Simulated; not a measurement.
`BCCCl` + H₂O → `BCCO` + HCl at 600 K and 1 bar (formal hydrolysis of a C–Cl bond).

Computed with an electronic-structure code on PBE0-D4/def2-TZVP structures; ΔE is electronic, products minus reactants. CCSD(T)/CBS is the MP2 limit (def2-TZVPP, def2-QZVPP) plus CCSD(T) − MP2 in def2-TZVPP, frozen cores. This one scheme is used for every species. Each species was taken in one conformer, which may not be the lowest.

| species | CCSD(T)/CBS energy (Eh) | H − E (kJ/mol) | S (J/(mol·K)) |
| --- | --- | --- | --- |
| `BCCCl` | -564.26783 | 252.2 | 386.7 |
| H₂O | -76.37941 | 76.8 | 212.8 |
| `BCCO` | -180.25388 | 290.2 | 390.4 |
| HCl | -460.38127 | 35.4 | 207.2 |

H − E and S are ideal-gas, rigid-rotor, harmonic terms from PBE0-D4/def2-TZVP, for one conformer and one mirror image of each species. 1 Eh = 2625.50 kJ/mol, R = 8.31446 J/(mol·K).

Task: By hand: ΔE, ΔH, ΔS and ΔG.

Result: ΔE = (-180.25388) + (-460.38127) − (-564.26783) − (-76.37941) = 0.01209 Eh = 31.7 kJ/mol. Δ(H − E) = 290.2 + 35.4 − 252.2 − 76.8 = -3.4, so ΔH = 28.3 kJ/mol. ΔS = 390.4 + 207.2 − 386.7 − 212.8 = -1.9 J/(mol·K). ΔG = 28.3 − 600 × (-1.9)/1000 = 29.4 kJ/mol.

Task: By hand: the equilibrium constant, and the temperature at which ΔG would vanish if ΔH and ΔS stayed fixed.

Result: log₁₀ K = −ΔG/(RT ln 10) = -2.6. ΔH and −TΔS have one sign here, so there is no such temperature.

The number of gas molecules stays the same, so ΔS is small and ΔH decides. A doubt of 5 kJ/mol in ΔE shifts log₁₀ K by 0.4 here. Other conformers and mirror images would add mixing entropy, several J/(mol·K) or more a flexible species. These are equilibria of isolated gas molecules and say nothing of rates. Largest T1 diagnostic: 0.010 (customary marks: 0.02 for closed shells, 0.045 for open ones).

ΔS is within the doubt of such terms, so its sign, and with it that verdict, could turn.

Wall times of runs on species here (2 to 11 atoms): PBE0-D4/def2-TZVPP single point (4 runs), 0.2 to 2.8 s each; CCSD(T)/def2-QZVPP single point (2 runs), 0.95 to 1.4 s each; PBE0-D4/def2-TZVP relaxation (4 runs), 0.65 to 23 s each; MP2/def2-QZVPP single point (2 runs), 15 to 19 s each; CCSD(T)/def2-TZVPP single point (4 runs), 0.25 to 72 s each; PBE0-D4/def2-TZVP vibrational analysis (4 runs), 0.8 s to 2 min each. They ran on 2 threads of Arm Neoverse V2 or Intel Xeon 6975P-C (where recorded). Some hosts were shared, and the program was a development build.
